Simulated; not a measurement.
trans-[FeBr2(NCMe)4]+ (C8H12Br2FeN4⁺). Total charge 1; sextet. Geometry PBE-D4/def2-SVP; atoms count from 1.

```xyz
27

Br   -0.750    1.193    1.961
Br    0.752   -1.204   -1.973
C    -0.182    2.800   -1.764
C    -0.274    4.029   -2.525
C     0.185   -2.798    1.765
C     0.265   -4.021    2.538
C    -3.142   -0.703   -0.779
C    -4.518   -1.017   -1.109
C     3.148    0.700    0.768
C     4.521    1.013    1.106
Fe    0.003   -0.004   -0.007
N    -0.109    1.811   -1.151
N     0.122   -1.814    1.142
N    -2.035   -0.451   -0.512
N     2.042    0.449    0.496
H    -1.115    4.647   -2.152
H    -0.437    3.804   -3.598
H     0.665    4.609   -2.422
H     0.670   -3.808    3.548
H     0.924   -4.753    2.030
H    -0.745   -4.465    2.649
H    -5.138   -1.032   -0.190
H    -4.575   -2.009   -1.602
H    -4.925   -0.253   -1.801
H     4.555    1.843    1.841
H     5.079    1.312    0.196
H     5.014    0.124    1.547
```

Single mean-field runs in def2-TZVP are fitted with def2-universal-jkfit.

Problem. Estimate the Mulliken populations from the PBE0/def2-TZVP orbitals of the program.

Solution. 
```json
{"atom": "Br1", "charge (e)": "-0.33", "spin (α − β)": "0.33", "d electrons": "–"}
{"atom": "Br2", "charge (e)": "-0.33", "spin (α − β)": "0.33", "d electrons": "–"}
{"atom": "C3", "charge (e)": "-0.01", "spin (α − β)": "0.00", "d electrons": "–"}
{"atom": "C4", "charge (e)": "-0.27", "spin (α − β)": "0.00", "d electrons": "–"}
{"atom": "C5", "charge (e)": "-0.01", "spin (α − β)": "0.00", "d electrons": "–"}
{"atom": "C6", "charge (e)": "-0.27", "spin (α − β)": "0.00", "d electrons": "–"}
{"atom": "C7", "charge (e)": "-0.01", "spin (α − β)": "0.00", "d electrons": "–"}
{"atom": "C8", "charge (e)": "-0.27", "spin (α − β)": "0.00", "d electrons": "–"}
{"atom": "C9", "charge (e)": "-0.01", "spin (α − β)": "0.00", "d electrons": "–"}
{"atom": "C10", "charge (e)": "-0.27", "spin (α − β)": "0.00", "d electrons": "–"}
{"atom": "Fe11", "charge (e)": "0.15", "spin (α − β)": "4.21", "d electrons": "6.18"}
{"atom": "N12", "charge (e)": "0.07", "spin (α − β)": "0.03", "d electrons": "–"}
{"atom": "N13", "charge (e)": "0.07", "spin (α − β)": "0.03", "d electrons": "–"}
{"atom": "N14", "charge (e)": "0.07", "spin (α − β)": "0.03", "d electrons": "–"}
{"atom": "N15", "charge (e)": "0.07", "spin (α − β)": "0.03", "d electrons": "–"}
{"atom": "H16", "charge (e)": "0.20", "spin (α − β)": "0.00", "d electrons": "–"}
{"atom": "H17", "charge (e)": "0.20", "spin (α − β)": "0.00", "d electrons": "–"}
{"atom": "H18", "charge (e)": "0.19", "spin (α − β)": "0.00", "d electrons": "–"}
{"atom": "H19", "charge (e)": "0.20", "spin (α − β)": "0.00", "d electrons": "–"}
{"atom": "H20", "charge (e)": "0.20", "spin (α − β)": "0.00", "d electrons": "–"}
{"atom": "H21", "charge (e)": "0.19", "spin (α − β)": "0.00", "d electrons": "–"}
{"atom": "H22", "charge (e)": "0.20", "spin (α − β)": "0.00", "d electrons": "–"}
{"atom": "H23", "charge (e)": "0.20", "spin (α − β)": "0.00", "d electrons": "–"}
{"atom": "H24", "charge (e)": "0.19", "spin (α − β)": "0.00", "d electrons": "–"}
{"atom": "H25", "charge (e)": "0.20", "spin (α − β)": "0.00", "d electrons": "–"}
{"atom": "H26", "charge (e)": "0.20", "spin (α − β)": "0.00", "d electrons": "–"}
{"atom": "H27", "charge (e)": "0.19", "spin (α − β)": "0.00", "d electrons": "–"}
```
Mulliken values depend strongly on the basis.

Problem. Where does the spin sit?

Solution. Summed by element: Br 0.67, C 0.00, Fe 4.21, N 0.13, H 0.00, of 5 unpaired in all. Largest on single atoms: Fe11 4.21, Br2 0.33, Br1 0.33.

Problem. And the Mayer bond orders between heavy atoms (over 0.3)?

Solution. Br1–Fe11 1.10 (2.42 Å); Br2–Fe11 1.11 (2.42 Å); Fe11–N12 0.50 (2.15 Å); Fe11–N13 0.50 (2.15 Å); Fe11–N14 0.50 (2.15 Å); Fe11–N15 0.50 (2.15 Å); C3–C4 0.96 (1.45 Å); C3–N12 2.67 (1.17 Å); C5–C6 0.96 (1.45 Å); C5–N13 2.67 (1.17 Å); C7–C8 0.96 (1.45 Å); C7–N14 2.67 (1.17 Å); C9–C10 0.96 (1.45 Å); C9–N15 2.67 (1.17 Å).
